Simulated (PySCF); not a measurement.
Continuum solvent and chemical shifts

Bonds (- single, = double, # triple, : aromatic): C1-Si2, Si2-N3, N3:C4, C4:C5, C5:C6, C6:C7, C7-F8, C7:N3. C1 carries H9, H10, H11; Si2 carries H12, H13; C4 carries H14; C5 carries H15; C6 carries H16.

GIAO PBE0/pcSseg-1 in PySCF 2.14 on one PBE0-D3(BJ)/def2-SVP conformer, non-relativistic, equivalent nuclei averaged. Solvents enter as an IEF-PCM continuum (chloroform with ε = 4.7, dimethylsulfoxide with ε = 46.8) around the gas-phase geometry. Shifts are referred to TMS, CFCl3 computed in the same medium.

In chloroform, δ in ppm: C7 159.5, C4 120.4, C5 114.7, C6 92.6, C1 -3.3, Si2 -21.3, F8 -139.8, H14 6.34, H15 6.29, H16 5.84, H12/H13 4.99, H9/H10/H11 0.59. Dipole moment 2.26 D.

(1) How does each δ change in the more polar medium?

(2) Which nuclei move most (in ppm), and what does the model miss?

## Answers

(1) 
| atoms | environment | Δδ, dimethylsulfoxide |
| --- | --- | --- |
| C7 | aromatic carbon bearing fluorine | +0.4 |
| C4 | aromatic CH next to a ring nitrogen | +1.0 |
| C5 | aromatic CH | -0.1 |
| C6 | aromatic CH | -0.1 |
| C1 | methyl carbon bonded to Si | +0.1 |
| Si2 | silicon bonded to C, N, 2 H | +0.2 |
| F8 | aryl fluorine | +0.7 |
| H14 | hydrogen on an aromatic CH next to a ring nitrogen | +0.11 |
| H15 | hydrogen on an aromatic CH | +0.04 |
| H16 | hydrogen on an aromatic CH | +0.04 |
| H12/H13 | hydrogen on a silicon bonded to C, N | 0.00 |
| H9/H10/H11 | hydrogen on a methyl carbon bonded to Si | +0.02 |

Changes are relative to chloroform. The dipole moment becomes 2.42 D in dimethylsulfoxide.

(2) C4 (aromatic CH next to a ring nitrogen, +1.0 ppm) in dimethylsulfoxide. A continuum only polarises the solute; specific hydrogen bonds, the anisotropy of aromatic solvents and changes of geometry or conformer are outside it.

Of two timed runs behind this (PBE0/pcSseg-1 NMR shielding; inputs of 16 atoms), the shorter took 67 s of wall time and the longer 76 s, on one thread (processor not recorded).
